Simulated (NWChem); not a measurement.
|  | SMILES | formula | geometry optimised at |
|---|---|---|---|
| A | F[Si]([SiH3])(N)F | Si2NH5F2 | B3LYP/6-31G* (spherical d) |
| B | F[SiH2][Si@H](F)N | Si2NH5F2 | B3LYP/6-31G* (spherical d) |
| C | N[Si@@H](O)CF | CH6FNOSi | B3LYP/6-31G* (spherical d) |
| D | F[SiH]([SiH2]N)F | Si2NH5F2 | B3LYP/6-31G* (spherical d) |

### Question
Rank by dipole moment, lowest first, as NWChem gives it at Hartree-Fock/def2-TZVP. Flexible species stand in one conformer each, which need not be the lowest.

### Answer
C (0.76 D), D (1.30 D), B (1.72 D), A (2.44 D)
